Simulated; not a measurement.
Results of a calculation; reference values are marked as such.
All-electron atom: Fr+ in [Xe] 4f14 5d9 6s2 6p6 7p1 (not the ground configuration).

Code: a radial shooting solver on a logarithmic mesh with Libxc functionals. Model: Dirac Kohn-Sham, PBE, spin-unpolarised, spherical densities, point nucleus; open shells fill j = l - 1/2 first.

Energy parts (hartree):
total: -24326.3686
kinetic: 29029.1715
electron-nucleus: -62090.9479
Hartree: 9167.6534
exchange-correlation: -432.2456

Orbitals (lengths in bohr, moments of r in powers of bohr; <r^-3> diverges for s and p1/2):
orbital  occ.  eigenvalue (hartree)      <r>  <r^-3>
1s1/2       2             -3720.117  0.01479       -
2s1/2       2             -680.3863  0.06144       -
2p1/2       2             -654.7224  0.05011       -
2p3/2       4             -547.7742  0.05967   28870
3s1/2       2             -168.2919   0.1598       -
3p1/2       2             -156.6864   0.1506       -
3p3/2       4             -132.4163   0.1679    6991
3d3/2       4             -113.7327   0.1453    1236
3d5/2       6             -108.6777   0.1505   980.7
4s1/2       2             -41.20340   0.3499       -
4p1/2       2             -36.07478   0.3495       -
4p3/2       4             -29.93400   0.3849    1782
4d3/2       4             -21.67814   0.3849   291.1
4d5/2       6             -20.53600   0.3959   225.2
4f5/2       6              -9.74354   0.3942   52.95
4f7/2       8              -9.46327   0.3999   49.89
5s1/2       2              -8.73880   0.7484       -
5p1/2       2              -6.85173   0.7862       -
5p3/2       4              -5.52199   0.8670   383.9
5d3/2       4              -2.78919    1.003   48.96
5d5/2       5              -2.60055    1.033   37.35
6s1/2       2              -1.48516    1.706       -
6p1/2       2              -0.98367    1.939       -
6p3/2       4              -0.78507    2.176   55.65
7p1/2       1              -0.20620    5.311       -
7p3/2       0              -0.18356    5.814   6.604

The highest occupied level is 7p1/2 at -5.611 eV. Summed over all electrons, <r^2> = 90.58 bohr^2, which gives a Langevin (diamagnetic) susceptibility term of -71.7 x 10^-6 cm^3/mol.

Timing: the run behind this took 0.19 s on one thread (processor not recorded).
